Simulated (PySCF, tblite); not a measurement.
Isomers of C5H10FPSi. Computed values, GFN2-xTB/tblite, gas phase, harmonic and unscaled. This tight-binding method is rough: wavenumbers can miss measured ones by several per cent, in bad cases by 10 to 20. Modes of hydrogen on phosphorus and silicon can be 10 to 20 % off. One conformer each.

Electronic energies: PBE0/pcSseg-1 single points on the GFN2-xTB geometries (PySCF, gas phase).

```json
{"SMILES": "C=C/C=C(/F)[Si@@H](C)P", "electronic energy, lowest = 0 (kJ/mol)": "279.9"}
{"SMILES": "FCC1=CC[Si@@H](P)C1", "electronic energy, lowest = 0 (kJ/mol)": "204.8"}
{"SMILES": "CC1=C[Si@](F)(P)CC1", "electronic energy, lowest = 0 (kJ/mol)": "0.0"}
{"SMILES": "C[C@@H]1C=C(F)[Si@@H](P)C1", "electronic energy, lowest = 0 (kJ/mol)": "221.5"}
{"SMILES": "C[C@@H]1C=C(F)[Si@H](P)C1", "electronic energy, lowest = 0 (kJ/mol)": "220.7"}
{"SMILES": "C=C/C=C(\\F)[Si@@H](C)P", "electronic energy, lowest = 0 (kJ/mol)": "266.7"}
{"SMILES": "CP1CCC(F)=C1[SiH3]", "electronic energy, lowest = 0 (kJ/mol)": "225.4"}
{"SMILES": "C=C[C@@H]1C[Si@H](P)[C@@H]1F", "electronic energy, lowest = 0 (kJ/mol)": "324.7"}
```

How do GFN2-xTB zero-point energies change the relative energies?

```
                      SMILES  ZPE (kJ/mol)  of it from modes above 1550 cm⁻¹  electronic (kJ/mol)  with ZPE, lowest = 0 (kJ/mol)  lowest mode (cm⁻¹)  rings
         CC1=C[Si@](F)(P)CC1         355.4                             181.9                  0.0                            0.0                  54      1
         FCC1=CC[Si@@H](P)C1         346.2                             175.7                204.8                          195.7                  27      1
   C[C@@H]1C=C(F)[Si@H](P)C1         349.1                             177.1                220.7                          214.4                  59      1
  C[C@@H]1C=C(F)[Si@@H](P)C1         349.2                             177.0                221.5                          215.2                  59      1
          CP1CCC(F)=C1[SiH3]         341.9                             175.5                225.4                          211.9                  30      1
      C=C/C=C(\F)[Si@@H](C)P         337.2                             189.1                266.7                          248.5                  30      0
      C=C/C=C(/F)[Si@@H](C)P         337.1                             189.0                279.9                          261.5                  27      0
C=C[C@@H]1C[Si@H](P)[C@@H]1F         344.9                             177.9                324.7                          314.2                  26      1
```

The zero-point energies span 18.3 kJ/mol, from `C=C/C=C(/F)[Si@@H](C)P` to `CC1=C[Si@](F)(P)CC1`. The lowest isomer stays, but the order above it changes.

And how do the electronic energies of GFN2-xTB itself compare?

`CC1=C[Si@](F)(P)CC1` 0.0; `FCC1=CC[Si@@H](P)C1` 160.2; `C[C@@H]1C=C(F)[Si@H](P)C1` 159.8; `C[C@@H]1C=C(F)[Si@@H](P)C1` 160.1; `CP1CCC(F)=C1[SiH3]` 118.7; `C=C/C=C(\F)[Si@@H](C)P` 260.4; `C=C/C=C(/F)[Si@@H](C)P` 256.4; `C=C[C@@H]1C[Si@H](P)[C@@H]1F` 245.4 kJ/mol, lowest = 0. Against the energies above, taken from the same isomer `CC1=C[Si@](F)(P)CC1`, the largest difference is 106.7 kJ/mol.

What do entropy and thermal enthalpy add at 298.15 K and 1 bar (rigid rotor, harmonic oscillator, one conformer each)?

```
                      SMILES  point group  symmetry number  S (J/(mol K))  H − H(0) (kJ/mol)  ZPE + H − H(0) − TS (kJ/mol)
         CC1=C[Si@](F)(P)CC1           C1                1          432.7              30.90                         257.3
         FCC1=CC[Si@@H](P)C1           C1                1          432.3              30.07                         247.4
   C[C@@H]1C=C(F)[Si@H](P)C1           C1                1          419.5              29.74                         253.8
  C[C@@H]1C=C(F)[Si@@H](P)C1           C1                1          420.1              29.77                         253.7
          CP1CCC(F)=C1[SiH3]           C1                1          427.5              30.60                         245.0
      C=C/C=C(\F)[Si@@H](C)P           C1                1          462.4              34.40                         233.8
      C=C/C=C(/F)[Si@@H](C)P           C1                1          461.4              34.31                         233.8
C=C[C@@H]1C[Si@H](P)[C@@H]1F           C1                1          437.9              30.58                         244.9
```

Wall time of the runs with 18 atoms in the input: PBE0/pcSseg-1 NMR shielding in PySCF (8 runs), 33 s to 2.5 min each. They ran on one thread of various Arm Neoverse and Intel Xeon processors. Each time covers all that its run computed. The hosts were shared with other jobs, which can slow a run.
